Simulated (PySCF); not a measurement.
Run record: geometry optimisation, `[O+]#[C-]->[W](<-[C-]#[O+])(<-[C-]#[O+])(<-[C-]#[O+])(<-[C-]#[O+])<-[C-]#[O+]` (W(CO)6).

Method: PBE0-D3(BJ)/def2-SVP geometry optimisation, gas phase, def2 core potentials past Kr (PySCF 2.14.0). Start geometry: GFN2-xTB. A driver script takes a list of jobs; this job's settings line and coordinates (Å) are shown.

Input:
```
{"job": {"xc": "PBE0", "basis": "def2-SVP", "d3": "d3bj", "grid": 1, "maxiter": 30, "shake": 0.03, "kind": "geom"}, "charge": 0, "multiplicity": 1}
W      0.061730    -0.077160     0.012250
C     -0.027310    -0.016710     2.003520
O     -0.078710    -0.011510     3.120960
C      0.109490     0.010360    -2.021220
O      0.007440    -0.012110    -3.178930
C      1.999270     0.022910    -0.001240
O      3.176500     0.007520     0.008260
C     -1.963570     0.007180    -0.022930
O     -3.152110     0.001310     0.046090
C     -0.017730     2.002610     0.033030
O     -0.043900     3.137830     0.032020
C      0.028220    -2.007730     0.018730
O     -0.068680    -3.116640    -0.028340
```

Output:
```
step   0  E = -745.93020261  max force = 0.122604
step   1  E = -745.96340864  max force = 0.025548
step   2  E = -745.96498391  max force = 0.011963
step   3  E = -745.96556851  max force = 0.006099
step   4  E = -745.96576063  max force = 0.002925
step   5  E = -745.96579868  max force = 0.000568
step   6  E = -745.96581711  max force = 0.000522
step   7  E = -745.96581877  max force = 0.000371
optimisation converged
```

Energies in Eh; «max force» is the largest Cartesian gradient component in Eh/bohr.

Q: Give the first gradient maximum in eV/Å.

A: With 1 Eh/bohr = 51.422 eV/Å, 6.305 eV/Å.

In short: final energy -745.96582 Eh after 7 steps; dipole 0.01 D.

Q: Give the final coordinates.

A: 0.089 Å rms from the input after alignment:
```
atom  x, y, z in Å
W1     0.0029   -0.0042    0.0018
C2    -0.0161   -0.0150    2.0741
O3    -0.0304   -0.0209    3.2159
C4     0.0196    0.0075   -2.0703
O5     0.0295    0.0152   -3.2121
C6     2.0754    0.0020    0.0203
O7     3.2172    0.0053    0.0312
C8    -2.0692   -0.0097   -0.0178
O9    -3.2110   -0.0139   -0.0311
C10    0.0024    2.0678    0.0120
O11   -0.0001    3.2096    0.0177
C12    0.0043   -2.0770   -0.0077
O13    0.0061   -3.2187   -0.0118
```

Hardware: 2 threads of an Intel Xeon Platinum 8375C at 2.90 GHz, no GPU, shared host with 96 logical CPUs at a one-minute load of 54. Cost: 2.7 min wall, 6.2 min CPU, 1.0 GiB resident at most.
Labels such as C1 count atoms from 1, the log's own numbers from 0.
